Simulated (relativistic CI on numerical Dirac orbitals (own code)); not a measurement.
**Radial parameters of Ra⁴³⁺**

These numbers are calculated, not measured: Dirac-Coulomb-Breit CI, orbitals from a KLI potential per configuration, a model potential for QED, unscaled Slater integrals (own radial code, finite nucleus).

Slater integrals F^k, G^k are unscaled and averaged over j, outside the closed core [Ar] 3d10; ζ comes from projecting the Hamiltonian with its Breit term on Σ l·s of the shell.

- 4s2.4p6.4d9: ζ(4d) = 138610 cm⁻¹; <r>(4d) = 0.3386, <r^2>(4d) = 0.1312 (bohr units).
- 4s2.4p6.4d8.4f: F^2(4d,4d) = 295210, F^4(4d,4d) = 200910, ζ(4d) = 138480, F^2(4d,4f) = 297740, F^4(4d,4f) = 193340, G^1(4d,4f) = 298790, G^3(4d,4f) = 208200, G^5(4d,4f) = 153640, ζ(4f) = 27641 cm⁻¹; <r>(4d) = 0.3388, <r^2>(4d) = 0.1314, <r>(4f) = 0.3147, <r^2>(4f) = 0.1123 (bohr units).
- 4s2.4p5.4d10: ζ(4p) = 1.1616e+06 cm⁻¹; <r>(4p) = 0.3363, <r^2>(4p) = 0.1284 (bohr units).

Question: Give the Racah parameters of the d shell in 4s2.4p6.4d8.4f.

Answer: B = F²/49 − 5F⁴/441 = 3747 cm⁻¹ and C = 35F⁴/441 = 15945 cm⁻¹.

Averages of the first 10 configurations, taken without configuration mixing, which lowers the lowest level and can move excited configurations by several eV; other configurations of the list can lie among them:

```tsv
Configuration	Parity	States	Average energy above the lowest level (eV)
4s2.4p6.4d9	even	10	19.1
4s2.4p6.4d8.4f	odd	630	313.1
4s2.4p5.4d10	odd	6	360.0
4s.4p6.4d10	even	2	656.0
4s2.4p5.4d9.4f	even	840	651.0
4s.4p6.4d9.4f	odd	280	947.3
4s2.4p6.4d8.5s	even	90	713.8
4s2.4p6.4d7.4f.5s	odd	3360	1007.3
4s2.4p6.4d8.5p	odd	270	838.8
4s2.4p6.4d8.5d	even	450	983.4
```

Cost: the calculation behind this took 0.56 s of wall time on one thread of Intel Xeon 6975P-C (Granite Rapids). The host was shared with other jobs.
